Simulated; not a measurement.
Values are calculated unless marked as measured or tabulated.
Neutral meitnerium, configuration [Rn] 5f14 6d7 7s2 (a chosen configuration; the ground configuration is not known). Level of theory: scalar-relativistic Kohn-Sham, r2SCAN, spin-polarised, spherical densities, finite nucleus; open shells are filled with parallel spins first (spin-orbit coupling, left out, can overturn this in heavy ions); meta-GGA in the generalised Kohn-Sham scheme; Fermi nuclear charge, rms radius 6.02 fm (estimated from 0.836 A^(1/3) + 0.57 fm) (a radial shooting solver on a logarithmic mesh with Libxc functionals).

Radial electron density D(r) = 4 pi r^2 rho(r):

| r (bohr) | D(r) (e/bohr) | spin D(r) |
|---|---|---|
| 0.0007405 | 42.03 | 0.0000797 |
| 0.000862 | 49.43 | 0.0000924 |
| 0.001012 | 58.29 | 0.000107 |
| 0.001187 | 68.28 | 0.000122 |
| 0.001382 | 78.79 | 0.000137 |
| 0.001622 | 90.84 | 0.000151 |
| 0.001888 | 103.0 | 0.000162 |
| 0.002216 | 116.4 | 0.000168 |
| 0.0026 | 129.7 | 0.000166 |
| 0.003027 | 141.7 | 0.000152 |
| 0.003552 | 153.0 | 0.000117 |
| 0.004135 | 161.6 | 0.0000586 |
| 0.004853 | 167.6 | -0.0000388 |
| 0.005695 | 169.6 | -0.000183 |
| 0.00663 | 167.8 | -0.000372 |
| 0.00778 | 162.3 | -0.000631 |
| 0.009057 | 154.9 | -0.000923 |
| 0.01063 | 147.3 | -0.00125 |
| 0.01247 | 143.1 | -0.00149 |
| 0.01452 | 145.2 | -0.00149 |
| 0.01704 | 156.0 | -0.000901 |
| 0.01984 | 174.0 | 0.000746 |
| 0.02328 | 197.2 | 0.00449 |
| 0.02732 | 217.5 | 0.0115 |
| 0.0318 | 226.4 | 0.0225 |
| 0.03732 | 220.6 | 0.0396 |
| 0.04345 | 203.5 | 0.0607 |
| 0.05099 | 184.6 | 0.0848 |
| 0.05983 | 179.3 | 0.103 |
| 0.06965 | 192.4 | 0.106 |
| 0.08174 | 215.1 | 0.0835 |
| 0.09592 | 224.8 | 0.0390 |
| 0.1117 | 208.6 | -0.00289 |
| 0.131 | 174.6 | -0.0101 |
| 0.1526 | 152.2 | 0.0404 |
| 0.179 | 156.1 | 0.129 |
| 0.2101 | 171.9 | 0.178 |
| 0.2446 | 167.8 | 0.129 |
| 0.287 | 133.2 | 0.0252 |
| 0.3341 | 93.02 | 0.00622 |
| 0.3921 | 69.96 | 0.155 |
| 0.4601 | 68.51 | 0.358 |
| 0.5357 | 69.85 | 0.370 |
| 0.6286 | 61.82 | 0.140 |
| 0.7318 | 48.11 | -0.0629 |
| 0.8588 | 34.81 | 0.0760 |
| 1.008 | 25.43 | 0.660 |
| 1.173 | 19.02 | 1.39 |
| 1.377 | 13.65 | 1.95 |
| 1.603 | 9.641 | 2.08 |
| 1.881 | 6.575 | 1.81 |
| 2.207 | 4.431 | 1.30 |
| 2.57 | 2.939 | 0.795 |
| 3.016 | 1.761 | 0.389 |
| 3.511 | 0.9653 | 0.154 |
| 4.12 | 0.4391 | 0.0389 |
| 4.835 | 0.1658 | 0.00183 |
| 5.628 | 0.05411 | -0.00363 |
| 6.605 | 0.01328 | -0.00206 |
| 7.689 | 0.002761 | -0.000683 |
| 9.023 | 0.0004039 | -0.000143 |

D(r) has 5 maxima, at r = 0.00569, 0.0326, 0.0944, 0.222, 0.515 bohr, and minima at 0.0129, 0.0579, 0.161, 0.428 bohr, inside which lie 1.78, 10.60, 30.31, 62.83 electrons.

The run behind this took 0.44 s of wall time on one thread (processor not recorded).
